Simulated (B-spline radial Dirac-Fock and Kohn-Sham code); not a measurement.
**EELS cross sections of the Es N3 edge**

System: atomic einsteinium, [Rn] 5f11 7s2. Model: the first Born approximation with generalised oscillator strengths from a Dirac-Hartree-Slater potential (longitudinal and transverse terms; continuum final states only, so no white lines or fine structure). Program: an atomic code on a B-spline grid. The edge is taken at 1315.6 eV (orbital energy of the model).

Generalised oscillator strength df/dE of the whole subshell in 10⁻³ per eV, against momentum transfer:

| q (1/a₀) | 15 eV above | 20 eV above | 100 eV above | 200 eV above |
| --- | --- | --- | --- | --- |
| 0.0400 | 1.22 | 1.21 | 1.12 | 1.04 |
| 0.0695 | 1.22 | 1.21 | 1.12 | 1.04 |
| 0.121 | 1.22 | 1.21 | 1.12 | 1.04 |
| 0.210 | 1.22 | 1.21 | 1.12 | 1.04 |
| 0.365 | 1.22 | 1.21 | 1.12 | 1.04 |
| 0.634 | 1.21 | 1.21 | 1.13 | 1.05 |
| 1.10 | 1.21 | 1.21 | 1.14 | 1.06 |
| 1.91 | 1.19 | 1.21 | 1.18 | 1.12 |
| 3.33 | 1.10 | 1.14 | 1.25 | 1.28 |
| 5.78 | 0.832 | 0.853 | 1.18 | 1.51 |
| 10.0 | 0.343 | 0.351 | 0.556 | 0.903 |
| 17.5 | 0.0503 | 0.0529 | 0.0706 | 0.102 |
| 30.3 | 0.00168 | 0.00188 | 0.00231 | 0.00254 |

As q goes to zero the values tend to the optical oscillator strength. At 200 eV above the edge the largest value on this grid is at q = 5.78 per a₀; a free electron at rest would take up the loss of 1516 eV at q = 10.6 per a₀, where the Bethe ridge forms once the loss is well above the edge energy.

Values without a named source are computed, but for edge energies of neutral atoms, which are taken from tables.
